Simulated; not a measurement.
Coulomb parameter of the 5f shell of the mendelevium ion Md2+ in the model configuration [Rn] 5f12 7s1, as a second difference U = [E(n + 0.25) + E(n - 0.25) - 2 E(n)] / (0.25)^2 with all orbitals relaxed. "Bare": the charge of the atom changes with n. "Screened": the 7s shell takes up the change at fixed total charge, which measures U(5f,5f) + U(7s,7s) - 2 U(5f,7s). Calculated with a radial shooting solver on a logarithmic mesh with Libxc functionals: scalar-relativistic Kohn-Sham, PBEsol, spin-unpolarised, spherical densities, finite nucleus; Fermi nuclear charge, rms radius 5.89 fm (estimated from 0.836 A^(1/3) + 0.57 fm).

case                  configuration  E - E(n) (eV)
start                 [Rn] 5f12 7s1          0.000
bare +0.25         [Rn] 5f12.25 7s1         -6.232
bare -0.25         [Rn] 5f11.75 7s1          7.191
screened +0.25  [Rn] 5f12.25 7s0.75         -2.123
screened -0.25  [Rn] 5f11.75 7s1.25          2.418

U(bare) = 15.342 eV, U(screened by 7s) = 4.715 eV, against the Slater integral F0(5f,5f) = 23.922 eV with frozen orbitals.

Timing: 5 timed runs behind this took 0.24 to 0.26 s of wall time each (median 0.24 s), on one thread (processor not recorded).
